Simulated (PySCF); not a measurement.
Ga(H)2(Me)(NH3) (CH8GaN), SMILES N.[GaH2][CH3] (of its parts, which are bonded in the computed structure), neutral, multiplicity 1. Geometry optimised at PBE-D3(BJ)/def2-SVP. The structure was generated by enumeration; whether it is a known compound was not checked.

Calculation: PBE-D3(BJ)/def2-SVP run with PySCF.

Harmonic wavenumbers (cm⁻¹): 92, 100, 127, 316, 345, 411, 475, 537, 647, 660, 719, 728, 738, 1133, 1167, 1385, 1391, 1575, 1576, 1834, 1843, 2961, 3058, 3058, 3391, 3518, 3520. Rotational constants (GHz): 9.430, 5.163, 3.665; symmetry number 1.

Q: Work out the zero-point energy and the ideal-gas rigid-rotor harmonic-oscillator thermochemistry at 298.15 K and 1 atm.

A: ZPE = ½ Σ hcν = ½ × 37307 cm⁻¹ = 223.15 kJ/mol. H − E(el) = 244.38 kJ/mol. Entropy in J/(mol K): translation 166.65, rotation 104.61, vibration 69.06, total 340.32. G − E(el) = 142.92 kJ/mol. Cp = 108.61 J/(mol K). Modes under 150 cm⁻¹ make the vibrational entropy uncertain.
